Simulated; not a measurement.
`O[SiH2][SiH](F)Cl` + `CCF` → `C[C@H](F)[Si@H](F)Cl` + silanol  (formal exchange of groups at the Si–Si bond)

Gas-phase electronic energies from the program, PBE0-D4/def2-TZVP geometries. CBS: MP2 limit from def2 TZ/QZ plus the TZ coupled-cluster correction, frozen cores. Functionals use def2-TZVPP. B3LYP here is the variant with VWN-RPA as its local correlation; programs differ in this. One conformer a species, not always the lowest.

CCSD(T)/CBS gives +5.4 kJ/mol.

**Question.** Another level gave +10.2 kJ/mol. Which?
A. B2PLYP/def2-TZVPP
B. PBE/def2-TZVPP
C. B3LYP/def2-TZVPP
D. ωB97M-V/def2-TZVPP

**Answer.** C. B3LYP 10.2, PBE 18.6, B2PLYP 5.7, ωB97M-V 0.1 kJ/mol.

Largest T1 diagnostic among the species: 0.012.

CCSD(T)/CBS has its own doubt, a few kJ/mol and more with outer-core shells, so smaller differences from it don't rank the levels.

Wall times of runs on species here: CCSD(T)/def2-TZVPP single point (4 runs), 5.5 s to 4.9 min each. They ran on 2 to 4 threads of Arm Neoverse V2 (where recorded). Some shared hosts; development build.
